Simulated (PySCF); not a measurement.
Isomers of C5H10O3, one GFN2-xTB conformer each. Single-point energies are computed at PBE0/pcSseg-1 (PySCF, gas phase, no added dispersion term), electronic only.

Question: Rank them by PBE0/pcSseg-1 energy, lowest first (kcal/mol).
A. `[CH3:1][O:2][CH2:3][CH2:4][C:5](=[O:6])[O:7][CH3:8]` with C1–O2–C3–C4 180°, O2–C3–C4–C5 180°, C3–C4–C5–O6 0°, C4–C5–O7–C8 180°
B. `[CH3:1][O:2][CH2:3][O:4][CH2:5][C:6]([CH3:7])=[O:8]` with C1–O2–C3–O4 -67°, O2–C3–O4–C5 -66°, C3–O4–C5–C6 172°, O4–C5–C6–C7 4°

Answer: A (0.0), B (15.8).

As drawn, the lower has a C(=O)–O unit, which the higher lacks. GFN2-xTB itself gives, in the same order: 0.0, 14.1. Both levels put the same isomer lowest.

Which frontier levels, dipoles and rotational constants go with these structures?

```
     SMILES  HOMO (eV, PBE0/pcSseg-1)  LUMO (eV)  dipole (D)       A, B, C (MHz)
COCCC(=O)OC                     -7.40       0.38        0.67  8192, 772.8, 718.9
COCOCC(C)=O                     -7.30      -0.55        3.04  4144, 973.0, 955.5
```

Cost: of two timed runs behind this (PBE0/pcSseg-1 NMR shielding; inputs of 18 atoms), the shorter took 41 s of wall time and the longer 43 s, on one thread of Arm Neoverse N1. The hosts were shared with other jobs, which can slow a run.
